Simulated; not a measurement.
The same ligand exchange along the group F, Cl, Br.

Gas-phase electronic energies from the program, PBE0-D4/def2-TZVP geometries. CCSD(T)/CBS is the MP2 limit (def2-TZVPP, def2-QZVPP) plus CCSD(T) − MP2 in def2-TZVPP, frozen cores. This one scheme is used for every species. Elements past krypton have def2 core potentials. For Br, Te outer-core shells are correlated without core-valence functions, which leaves a few kJ/mol of doubt a bond. Scalar relativity is left out up to krypton. Each species was taken in one conformer, which may not be the lowest.

(1) Order these by ΔE at CCSD(T)/CBS, lowest first. (An estimate is asked.)
A. `C=N[SiH2]Br` + H₂Te → `C=N[SiH2][TeH]` + HBr
B. `C=N[SiH2]F` + H₂Te → `C=N[SiH2][TeH]` + H–F
C. `C=N[SiH2]Cl` + H₂Te → `C=N[SiH2][TeH]` + HCl

Largest T1 diagnostic: 0.013, for `C=N[SiH2]F`.

Answers

(1) A (+24.4 kJ/mol), C (+36.4 kJ/mol), B (+71.0 kJ/mol).

Wall-clock times of runs on species here: CCSD(T)/def2-TZVPP single point (8 runs), 0.25 s to 1.7 min each. They ran on 2 to 4 threads of various AMD EPYC, Arm Neoverse and Intel Xeon processors (where recorded). Some shared hosts; development build.
